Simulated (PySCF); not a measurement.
Spectra and structures to be paired. The calculation used TDDFT CAM-B3LYP/def2-SVPD, vertical, gas phase, core orbitals frozen in the response (PySCF). Geometries: PBE0-D3(BJ)/def2-SVP; one conformer of each isolated species. Triplets are in the Tamm–Dancoff approximation. Atoms past krypton carry core potentials; spin–orbit coupling is left out.

A. `CB(P)[AsH2]`
B. `C1(C)CP(CC=1C)C`
C. `[O+]#[C-]->[W](<-[C-]#[O+])(<-[C-]#[O+])(<-[C-]#[O+])(<-[C-]#[O+])<-[O]1CCCC1`

Lowest singlet levels (six at most, fewer where fewer were computed) with oscillator strengths:

1. 6.22 eV (f 0.007); 6.24 eV (f 0.000); 6.52 eV (f 0.021); 6.59 eV (f 0.079); 6.62 eV (f 0.073); 6.82 eV (f 0.211); T1 4.15 eV
2. 2.86 eV (f 0.020); 2.98 eV (f 0.015); 3.00 eV (f 0.001); 3.32 eV (f 0.000); 3.42 eV (f 0.000); 3.70 eV (f 0.000); T1 2.35 eV
3. 4.58 eV (f 0.018); 5.12 eV (f 0.164); 6.20 eV (f 0.055); 6.28 eV (f 0.010); 6.38 eV (f 0.015); 6.46 eV (f 0.017); T1 3.77 eV

Problem. Which spectrum belongs to which structure?

Solution. 1 = B, 2 = C, 3 = A.
- A: S1 at 4.58 eV, HOMO→LUMO (82%), HOMO-1→LUMO (11%); Löwdin shares by element: HOMO arsenic 58%, boron 18%, phosphorus 6%, hydrogen 6% or more; LUMO boron 41%, phosphorus 18%, arsenic 13%, carbon 10% (atoms not listed hold the other 17%); HOMO -8.41 and LUMO -0.37 eV.
- B: S1 at 6.22 eV, HOMO-1→LUMO (92%); Löwdin shares by element: HOMO phosphorus 62%, carbon 26% or more; LUMO carbon 34% or more, hydrogen 5% or more (atoms not listed hold the other 60%); HOMO -7.75 and LUMO 1.24 eV; point group Cs, 1 of its 6 listed states under f = 0.0005.
- C: S1 at 2.86 eV, HOMO→LUMO (89%), HOMO-2→LUMO+2 (9%); for S1 the Löwdin share of tungsten is 47% in HOMO and 12% in LUMO; HOMO -7.09 and LUMO -1.05 eV; point group C2, 3 of its 6 listed states under f = 0.0005.

Timing: 3 timed runs behind this (TDDFT CAM-B3LYP/def2-SVPD; inputs of 11 to 24 atoms) took 68 s to 6.9 min of wall time each, on 1 to 2 threads of AMD EPYC 7B13 or Arm Neoverse V2 (where recorded). Some hosts were shared with other jobs.
